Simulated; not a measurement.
Problem. Method: scalar-relativistic Kohn-Sham, LB94 model potential, spin-polarised, spherical densities, finite nucleus; open shells are filled with parallel spins first (spin-orbit coupling, left out, can overturn this in heavy ions); Fermi nuclear charge, rms radius of each element as measured or else 0.836 A^(1/3) + 0.57 fm; computed with a radial shooting solver on a logarithmic mesh with Libxc functionals. Response by self-consistent Sternheimer equations with the Hartree and adiabatic LDA kernel, the relativistic mass of each level held fixed and spin-orbit coupling left out. For heavy and open-shell atoms this level of theory can miss by tens of per cent. Rank Rn, Au3+, Xe, Er+, Cm, B2+, I+ (NIST ground configurations) by static dipole polarisability, largest first.

Solution. Cm 93.92, Er+ 47.78, Rn 32.80, Xe 27.03, I+ 19.58, B2+ 7.229, Au3+ 5.906 bohr^3.

Timing: 7 timed runs behind this took 0.17 to 5.5 s of wall time each (median 1.9 s), on one thread (processor not recorded).
